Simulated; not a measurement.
C₁₆H₈ClN₈Rh⁺, that is RhCl tetraazaporphyrin with one electron fewer. Total charge 1; doublet. Geometry PBE-D4/def2-SVP, that of the neutral singlet; atoms count from 1.

| atom | x (Å) | y (Å) | z (Å) |
| --- | --- | --- | --- |
| C1 | 4.078 | 1.032 | 0.465 |
| C2 | 3.656 | 2.116 | -0.257 |
| C3 | 2.237 | 1.923 | -0.542 |
| N4 | 1.482 | 2.788 | -1.215 |
| C5 | 0.191 | 2.601 | -1.480 |
| C6 | -0.641 | 3.541 | -2.228 |
| C7 | -1.903 | 3.013 | -2.283 |
| C8 | -1.873 | 1.739 | -1.570 |
| N9 | -2.929 | 0.946 | -1.405 |
| C10 | -2.893 | -0.219 | -0.762 |
| C11 | -4.044 | -1.100 | -0.588 |
| C12 | -3.622 | -2.184 | 0.135 |
| C13 | -2.203 | -1.992 | 0.419 |
| N14 | -1.455 | -2.842 | 1.119 |
| C15 | -0.160 | -2.665 | 1.366 |
| C16 | 0.669 | -3.597 | 2.126 |
| C17 | 1.932 | -3.070 | 2.180 |
| C18 | 1.905 | -1.803 | 1.454 |
| N19 | 2.956 | -1.000 | 1.308 |
| C20 | 2.927 | 0.150 | 0.639 |
| N21 | 1.844 | 0.714 | -0.005 |
| N22 | 0.631 | -1.609 | 0.960 |
| N23 | -1.798 | -0.806 | -0.161 |
| N24 | -0.586 | 1.519 | -1.122 |
| H25 | 5.075 | 0.806 | 0.860 |
| H26 | 4.225 | 2.989 | -0.595 |
| H27 | -0.261 | 4.478 | -2.650 |
| H28 | -2.804 | 3.416 | -2.760 |
| H29 | -5.039 | -0.880 | -0.992 |
| H30 | -4.189 | -3.063 | 0.463 |
| H31 | 0.289 | -4.535 | 2.546 |
| H32 | 2.833 | -3.474 | 2.654 |
| Rh33 | 0.001 | -0.003 | -0.005 |
| Cl34 | -0.531 | 1.073 | 1.925 |

In the def2 sets Rh takes a core potential; there is no spin–orbit coupling. Single mean-field runs in def2-TZVP are fitted with def2-universal-jkfit.

(1) Estimate the Mulliken populations of the heavy atoms from the PBE0/def2-TZVP orbitals of the program.

(2) Where does the spin sit?

(3) And the Mayer bond orders between heavy atoms (over 0.3)?

## Answers

(1) 
```json
{"atom": "C1", "charge (e)": "-0.16", "spin (α − β)": "0.02", "d electrons": "–"}
{"atom": "C2", "charge (e)": "-0.16", "spin (α − β)": "0.02", "d electrons": "–"}
{"atom": "C3", "charge (e)": "0.28", "spin (α − β)": "0.20", "d electrons": "–"}
{"atom": "N4", "charge (e)": "-0.20", "spin (α − β)": "-0.09", "d electrons": "–"}
{"atom": "C5", "charge (e)": "0.28", "spin (α − β)": "0.20", "d electrons": "–"}
{"atom": "C6", "charge (e)": "-0.16", "spin (α − β)": "0.02", "d electrons": "–"}
{"atom": "C7", "charge (e)": "-0.16", "spin (α − β)": "0.02", "d electrons": "–"}
{"atom": "C8", "charge (e)": "0.28", "spin (α − β)": "0.20", "d electrons": "–"}
{"atom": "N9", "charge (e)": "-0.20", "spin (α − β)": "-0.09", "d electrons": "–"}
{"atom": "C10", "charge (e)": "0.28", "spin (α − β)": "0.20", "d electrons": "–"}
{"atom": "C11", "charge (e)": "-0.16", "spin (α − β)": "0.02", "d electrons": "–"}
{"atom": "C12", "charge (e)": "-0.16", "spin (α − β)": "0.02", "d electrons": "–"}
{"atom": "C13", "charge (e)": "0.28", "spin (α − β)": "0.20", "d electrons": "–"}
{"atom": "N14", "charge (e)": "-0.20", "spin (α − β)": "-0.09", "d electrons": "–"}
{"atom": "C15", "charge (e)": "0.28", "spin (α − β)": "0.20", "d electrons": "–"}
{"atom": "C16", "charge (e)": "-0.16", "spin (α − β)": "0.02", "d electrons": "–"}
{"atom": "C17", "charge (e)": "-0.16", "spin (α − β)": "0.02", "d electrons": "–"}
{"atom": "C18", "charge (e)": "0.28", "spin (α − β)": "0.20", "d electrons": "–"}
{"atom": "N19", "charge (e)": "-0.20", "spin (α − β)": "-0.09", "d electrons": "–"}
{"atom": "C20", "charge (e)": "0.28", "spin (α − β)": "0.20", "d electrons": "–"}
{"atom": "N21", "charge (e)": "-0.12", "spin (α − β)": "-0.08", "d electrons": "–"}
{"atom": "N22", "charge (e)": "-0.12", "spin (α − β)": "-0.08", "d electrons": "–"}
{"atom": "N23", "charge (e)": "-0.12", "spin (α − β)": "-0.08", "d electrons": "–"}
{"atom": "N24", "charge (e)": "-0.12", "spin (α − β)": "-0.08", "d electrons": "–"}
{"atom": "Rh33", "charge (e)": "0.12", "spin (α − β)": "-0.03", "d electrons": "7.54"}
{"atom": "Cl34", "charge (e)": "-0.18", "spin (α − β)": "0.00", "d electrons": "–"}
```
Mulliken values depend strongly on the basis.

(2) Summed by element: C 1.72, N -0.69, H -0.01, Rh -0.03, Cl 0.00, of 1 unpaired in all. Largest on single atoms: C5 0.20, C8 0.20, C10 0.20.

(3) N21–Rh33 0.62 (1.98 Å); N22–Rh33 0.62 (1.98 Å); N23–Rh33 0.62 (1.98 Å); N24–Rh33 0.62 (1.98 Å); Rh33–Cl34 1.33 (2.27 Å); C1–C2 1.68 (1.37 Å); C1–C20 1.08 (1.46 Å); C2–C3 1.08 (1.46 Å); C3–N4 1.44 (1.33 Å); C3–N21 1.19 (1.38 Å); N4–C5 1.44 (1.33 Å); C5–C6 1.08 (1.46 Å); C5–N24 1.19 (1.38 Å); C6–C7 1.68 (1.37 Å); C7–C8 1.08 (1.46 Å); C8–N9 1.44 (1.33 Å); C8–N24 1.19 (1.38 Å); N9–C10 1.44 (1.33 Å); C10–C11 1.08 (1.46 Å); C10–N23 1.19 (1.38 Å); C11–C12 1.68 (1.37 Å); C12–C13 1.08 (1.46 Å); C13–N14 1.44 (1.33 Å); C13–N23 1.19 (1.38 Å); N14–C15 1.44 (1.33 Å); C15–C16 1.08 (1.46 Å); C15–N22 1.19 (1.38 Å); C16–C17 1.68 (1.37 Å); C17–C18 1.08 (1.46 Å); C18–N19 1.44 (1.33 Å); C18–N22 1.19 (1.38 Å); N19–C20 1.44 (1.33 Å); C20–N21 1.19 (1.38 Å).
